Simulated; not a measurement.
Input:

Input:
```yaml
crystal:
  periodic: [false, false, false]
  atoms:
    - {symbol: Mg, position_ang: [0.00000000, 0.00000000, 0.00000000]}
    - {symbol: Br, position_ang: [0.00000000, 0.00000000, 2.39403072]}
    - {symbol: Br, position_ang: [-0.00000000, -0.00000000, -2.39403072]}
basis:
  gaussian:
    orbitals: def2-TZVPD
hamiltonian:
  xc: {name: LC-wPBE}
total_charge: 1
magnetization: {spin_polarized: true, initial_magnetization: 1}
output: {forces: true}
```

What final total energy does it print?

-5347.35437 Eh (LC-wPBE/def2-TZVPD). The basis has 149 functions.

The program attaches a caution to this result: asymmetric forces. The energy is that of a symmetry-broken unrestricted doublet of MgBr₂⁺: although the two Mg–Br distances are equal, the hole sits mainly on one bromine (Mulliken charges +0.38 and −0.21 on the two Br atoms, dipole 8.24 D).
